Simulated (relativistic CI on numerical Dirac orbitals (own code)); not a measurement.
Og92+: computed level list

Calculated at this level of theory: Dirac-Coulomb-Breit CI, separate exchange-only KLI orbitals for each configuration, a model potential for QED, unscaled Slater integrals (own radial code, finite nucleus).

Configurations in the expansion (outside the closed core [Ne]): 3s2.3p6.3d8, 3s2.3p5.3d9, 3s2.3p4.3d10, 3s.3p6.3d9, 3s2.3p6.3d7.4s, 3p6.3d10, 3s.3p5.3d10, 3s2.3p6.3d7.4p, 3s2.3p6.3d7.4d, 3s2.3p6.3d6.4s2, 3s2.3p5.3d8.4s, 3s2.3p4.3d9.4s, 3s2.3p6.3d7.4f, 3s2.3p6.3d6.4s.4p, 3s2.3p4.3d9.4p, 3s2.3p5.3d8.4p. Levels of other configurations are missing.

The lowest level is 3s2.3p6.3d8 3F_4, with 82 % of that term; Hund's rules for 3s2.3p6.3d8 give 3F with J = 4, in agreement.

| No. | Configuration | Term | J | E (eV) | % | Next component (%) | jj configuration (%) |
| --- | --- | --- | --- | --- | --- | --- | --- |
| 1 | 3s2.3p6.3d8 | 3F | 4 | 0.00 | 82 | 18 1G | 3d5/2^4 (100) |
| 2 | 3s2.3p6.3d8 | 1D | 2 | 18.11 | 48 | 44 3P | 3d5/2^4 (100) |
| 3 | 3s2.3p6.3d8 | 1S | 0 | 58.98 | 58 | 42 3P | 3d5/2^4 (100) |
| 4 | 3s2.3p6.3d8 | 3F | 3 | 608.89 | 100 |  | 3d3/2^3 3d5/2^5 (100) |
| 5 | 3s2.3p6.3d8 | 3P | 2 | 627.10 | 51 | 27 3F | 3d3/2^3 3d5/2^5 (100) |
| 6 | 3s2.3p6.3d8 | 1G | 4 | 632.39 | 82 | 18 3F | 3d3/2^3 3d5/2^5 (100) |
| 7 | 3s2.3p6.3d8 | 3P | 1 | 639.37 | 100 |  | 3d3/2^3 3d5/2^5 (100) |
| 8 | 3s2.3p6.3d8 | 3F | 2 | 1230.98 | 66 | 29 1D | 3d3/2^2 3d5/2^6 (100) |
| 9 | 3s2.3p6.3d8 | 3P | 0 | 1278.00 | 58 | 42 1S | 3d3/2^2 3d5/2^6 (100) |
| 10 | 3s2.3p5.3d9 | 3F° | 4 | 1297.36 | 100 |  | 3p3/2^3 3d5/2^5 (100) |
| 11 | 3s2.3p5.3d9 | 1D° | 2 | 1316.74 | 48 | 41 3P° | 3p3/2^3 3d5/2^5 (100) |
| 12 | 3s2.3p5.3d9 | 3D° | 3 | 1345.73 | 73 | 24 1F° | 3p3/2^3 3d5/2^5 (100) |
| 13 | 3s2.3p5.3d9 | 1P° | 1 | 1367.44 | 59 | 32 3P° | 3p3/2^3 3d5/2^5 (100) |
| 14 | 3s2.3p5.3d9 | 3D° | 2 | 1933.05 | 54 | 19 1D° | 3p3/2^3 3d3/2^3 3d5/2^6 (100) |
| 15 | 3s2.3p5.3d9 | 3F° | 3 | 1948.81 | 54 | 41 1F° | 3p3/2^3 3d3/2^3 3d5/2^6 (100) |
| 16 | 3s2.3p5.3d9 | 3P° | 1 | 1950.08 | 52 | 41 3D° | 3p3/2^3 3d3/2^3 3d5/2^6 (100) |
| 17 | 3s2.3p5.3d9 | 3P° | 0 | 1950.26 | 100 |  | 3p3/2^3 3d3/2^3 3d5/2^6 (100) |
| 18 | 3s2.3p4.3d10 | 3P | 2 | 2656.47 | 67 | 33 1D | 3p3/2^2 (100) |
| 19 | 3s2.3p4.3d10 | 1S | 0 | 2695.63 | 66 | 34 3P | 3p3/2^2 (100) |
| 20 | 3s2.3p6.3d7.4s | 5F | 5 | 4382.14 | 51 | 41 3G | 3d5/2^3 4s (100) |
| 21 | 3s2.3p6.3d7.4s | 3F | 4 | 4390.12 | 41 | 23 1G | 3d5/2^3 4s (100) |
| 22 | 3s2.3p6.3d7.4s | 3P | 2 | 4411.60 | 50 | 19 3D | 3d5/2^3 4s (100) |
| 23 | 3s2.3p6.3d7.4s | 1P | 1 | 4414.78 | 32 | 31 3D | 3d5/2^3 4s (100) |
| 24 | 3s2.3p6.3d7.4s | 3D | 3 | 4426.33 | 54 | 20 5P | 3d5/2^3 4s (100) |
| 25 | 3s2.3p6.3d7.4s | 1D | 2 | 4431.12 | 32 | 22 3D | 3d5/2^3 4s (100) |
| 26 | 3s2.3p6.3d7.4p | 3F° | 4 | 4587.80 | 35 | 27 5D° | 3d5/2^3 4p1/2 (100) |
| 27 | 3s2.3p6.3d7.4p | 3G° | 5 | 4590.21 | 36 | 17 3H° | 3d5/2^3 4p1/2 (100) |
| 28 | 3s2.3p6.3d7.4p | 3P° | 1 | 4615.60 | 30 | 22 3D° | 3d5/2^3 4p1/2 (100) |
| 29 | 3s2.3p6.3d7.4p | 3D° | 2 | 4616.56 | 29 | 24 3F° | 3d5/2^3 4p1/2 (100) |
| 30 | 3s2.3p6.3d7.4p | 3P° | 2 | 4630.91 | 29 | 27 3D° | 3d5/2^3 4p1/2 (100) |
| 31 | 3s2.3p6.3d7.4p | 3F° | 3 | 4632.35 | 27 | 22 3D° | 3d5/2^3 4p1/2 (100) |
| 32 | 3s2.3p6.3d7.4s | 5F | 4 | 4996.15 | 72 | 12 1G | 3d3/2^3 3d5/2^4 4s (100) |
| 33 | 3s2.3p6.3d7.4s | 3F | 3 | 5001.49 | 45 | 33 5F | 3d3/2^3 3d5/2^4 4s (100) |
| 34 | 3s2.3p6.3d7.4s | 5F | 5 | 5004.01 | 42 | 27 3H | 3d3/2^3 3d5/2^4 4s (100) |
| 35 | 3s2.3p6.3d7.4s | 3F | 4 | 5009.96 | 41 | 37 3H | 3d3/2^3 3d5/2^4 4s (100) |
| 36 | 3s2.3p6.3d7.4s | 3H | 6 | 5017.32 | 100 |  | 3d3/2^3 3d5/2^4 4s (100) |
| 37 | 3s2.3p6.3d7.4s | 5P | 2 | 5018.74 | 34 | 23 3D | 3d3/2^3 3d5/2^4 4s (100) |
| 38 | 3s2.3p6.3d7.4s | 5P | 1 | 5018.94 | 28 | 26 3P | 3d3/2^3 3d5/2^4 4s (100) |
| 39 | 3s2.3p6.3d7.4s | 5P | 3 | 5020.54 | 50 | 28 3D | 3d3/2^3 3d5/2^4 4s (100) |
| 40 | 3s2.3p6.3d7.4s | 1H | 5 | 5022.56 | 60 | 39 3H | 3d3/2^3 3d5/2^4 4s (100) |
| 41 | 3s2.3p6.3d7.4s | 3P | 1 | 5024.78 | 49 | 19 1P | 3d3/2^3 3d5/2^4 4s (100) |
| 42 | 3s2.3p6.3d7.4s | 3P | 0 | 5027.64 | 100 |  | 3d3/2^3 3d5/2^4 4s (100) |
| 43 | 3s2.3p6.3d7.4s | 3P | 2 | 5028.21 | 41 | 21 1D | 3d3/2^3 3d5/2^4 4s (100) |
| 44 | 3s2.3p6.3d7.4s | 3F | 4 | 5037.39 | 67 | 16 3G | 3d3/2^3 3d5/2^4 4s (100) |
| 45 | 3s2.3p6.3d7.4s | 3F | 3 | 5039.54 | 51 | 26 3G | 3d3/2^3 3d5/2^4 4s (100) |

Energies count from the lowest computed level; ° marks odd parity. Filled j subshells are mostly left out of the jj labels.

The mean weight of the leading LS term, summed over parents, in these 45 levels is 56 %, and that of the leading jj configuration (from the same eigenvectors) 100 %, so jj coupling describes them better and the LS labels are nominal.

At this charge energies of transitions that change n are usually good to better than 1 %, and those within a shell (Δn = 0) to a few per cent.

LS names give the leading component of a level, which can be under half, so a name can repeat, a term be missing and a line seem to break the LS rules.

Time and hardware: the calculation behind this took 1.4 s (wall time) on one thread (processor not recorded).
